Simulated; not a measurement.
Vertical ionisation energy (eV) of eight silicon and germanium compounds: PBE beside CAM-B3LYP, computed with an electronic-structure code for isolated molecules in the bases named; differences from unrounded values. The eight are the first of their class met in an unordered collection, after screening for sound electronic states; none was chosen by its value. Functionals give these values as differences of separate SCF runs (ΔSCF), EOM-CCSD as a root; each molecule has one DFT geometry for both levels.

| molecule | basis | CAM-B3LYP | PBE | difference |
|---|---|---|---|---|
| C2H4BrFSi, SMILES C=C[SiH](Br)F | def2-SVPD | 10.62 | 10.08 | -0.53 |
| F2H5NSi2, SMILES F[SiH2]N[SiH2]F | def2-SVPD | 10.99 | 10.53 | -0.45 |
| Ge(H)2(Me)(OMe) (C2H8GeO), SMILES C[O][GeH2][CH3] | def2-SVPD | 9.91 | 9.46 | -0.45 |
| C3H4ClNSi, SMILES Cl[Si@@H]1C=CN=C1 | def2-TZVPD | 9.59 | 9.13 | -0.46 |
| C₄H₉FSi, SMILES C/C=C(\F)[SiH2]C | def2-SVPD | 9.38 | 9.02 | -0.36 |
| C4H9NSi, SMILES C1[SiH2]CC1=NC | def2-SVPD | 8.92 | 8.67 | -0.25 |
| C2H4F2OSi, SMILES FC1(F)OC[SiH2]1 | def2-SVPD | 11.14 | 10.51 | -0.63 |
| FH5OSi3, SMILES F[SiH]1[SiH2]O[SiH2]1 | def2-TZVPD | 9.50 | 9.20 | -0.30 |

PBE lies below CAM-B3LYP in 8 and above it in 0 of the eight; the mean signed difference is -0.43 and the largest -0.63 eV.
